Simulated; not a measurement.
The aim was a calculation of HI2Si (SMILES I[SiH]I), doublet, geometry from GFN2-xTB (core potentials on I) with PBE/def2-SV(P) run with an electronic-structure code.

The input:
Input:
```yaml
crystal:
  periodic: [false, false, false]
  atoms:
    - {symbol: I, position_ang: [-2.04076723, -0.18572570, -0.06447388]}
    - {symbol: Si, position_ang: [-0.00832598, 1.06989296, 0.59025875]}
    - {symbol: I, position_ang: [2.04346667, -0.14066788, -0.08853419]}
    - {symbol: H, position_ang: [-0.02650688, 2.32035838, -0.15419492]}
basis:
  gaussian:
    orbitals: def2-SV_P_.json
hamiltonian:
  xc: pbe
total_charge: 1
magnetization: {spin_polarized: true, initial_magnetization: 1}
```
The basis file holds def2-SV(P) in the JSON format of the Basis Set Exchange.

It wrote (shortened):

```
Error: a molecule whose nuclei and cores have a total charge of 65 cannot have a net charge of 1 together with 1 unpaired electrons
```

**Question.** What went wrong, and how is it mended?

**Answer.** The charge was typed as 1. The program stops before any SCF cycle: `Error: a molecule whose nuclei and cores have a total charge of 65 cannot have a net charge of 1 together with 1 unpaired electrons`. Mend: total_charge 0.
```diff
   xc: pbe
-total_charge: 1
 magnetization: {spin_polarized: true, initial_magnetization: 1}
```
The mended run converges to -885.25813 Eh.
